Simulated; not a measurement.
Polarisabilities and homonuclear dispersion coefficients (atomic units). Method: scalar-relativistic Kohn-Sham, LB94 model potential, spin-polarised, spherical densities, finite nucleus; open shells are filled with parallel spins first (spin-orbit coupling, left out, can overturn this in heavy ions); Fermi nuclear charge, rms radius of each element as measured or else 0.836 A^(1/3) + 0.57 fm; computed with a radial shooting solver on a logarithmic mesh with Libxc functionals. Response by self-consistent Sternheimer equations with the Hartree and adiabatic LDA kernel, the relativistic mass of each level held fixed and spin-orbit coupling left out. For heavy and open-shell atoms this level of theory can miss by tens of per cent. "Uncoupled" leaves out the induced potential. Quadrupole and octupole values are given only where no p, d or f shell is open.

| species | configuration | alpha1 (bohr^3) | alpha1, uncoupled | alpha2 (bohr^5) | alpha3 (bohr^7) | C6 | C8 | recommended alpha1 |
|---|---|---|---|---|---|---|---|---|
| At | [Hg] 6p5 | 37.01 | 60.91 | - | - | 444.7 | - | 42 +/- 4 |
| At+ | [Hg] 6p4 | 23.04 | 37.24 | - | - | 226.2 | - | - |
| At2+ | [Hg] 6p3 | 15.69 | 25.19 | - | - | 128.6 | - | - |
| At3+ | [Hg] 6p2 | 10.70 | 17.70 | - | - | 73.33 | - | - |
| At4+ | [Hg] 6p1 | 7.475 | 12.97 | - | - | 43.37 | - | - |
| At5+ | [Hg] | 5.390 | 9.921 | 9.996 | 46.17 | 26.82 | 291.4 | - |
| At6+ | [Xe] 4f14 5d10 6s1 | 3.702 | 6.052 | 6.122 | 23.12 | 15.69 | 146.5 | - |

Recommended values: Schwerdtfeger and Nagle, table of static dipole polarisabilities (2023 update), measured or computed.

Cost: 7 timed runs behind this took 1.3 to 2.2 s of wall time each (median 1.7 s), on one thread (processor not recorded).
